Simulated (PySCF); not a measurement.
H2BiF (SMILES [F][BiH2]), singlet, geometry from GFN2-xTB (such geometries of metal compounds can be far from the true shape) (core potentials on Bi).

PySCF was given this input:
```python
from pyscf import gto, scf
from pyscf.prop import polarizability

mol = gto.Mole()
mol.atom = '''
    Bi   -0.099294   -0.113480    0.133279
    H    -1.511638    0.206098   -0.881997
    H     0.296475   -1.454865   -0.949165
    F     1.050729    1.185293   -1.025666
'''
mol.basis = 'def2-svp'
mol.ecp = {'Bi': 'def2-svp'}
mol.charge = 0
mol.spin = 0
mol.verbose = 4
mol.build()

mf = scf.RHF(mol)
mf.kernel()
alpha = mf.Polarizability().polarizability()[2, 2]
print('alpha_zz =', alpha)
```

### Question
What is the computed number of basis functions (HF/def2-SVP, polarisability (PySCF))?

### Answer
50

### Question
What is the computed Mulliken (on the basis functions themselves) charges in atom order (HF/def2-SVP, polarisability)?

### Answer
Bi1 0.88, H2 -0.13, H3 -0.13, F4 -0.63

### Question
Estimate the total energy that HF/def2-SVP, polarisability returns for this input.

### Answer
-314.0447 Eh

### Question
Predict the polarisability along z from HF/def2-SVP, polarisability.

### Answer
35.9 bohr³

### Question
Give the HOMO energy at the level HF/def2-SVP, polarisability.

### Answer
-10.70 eV
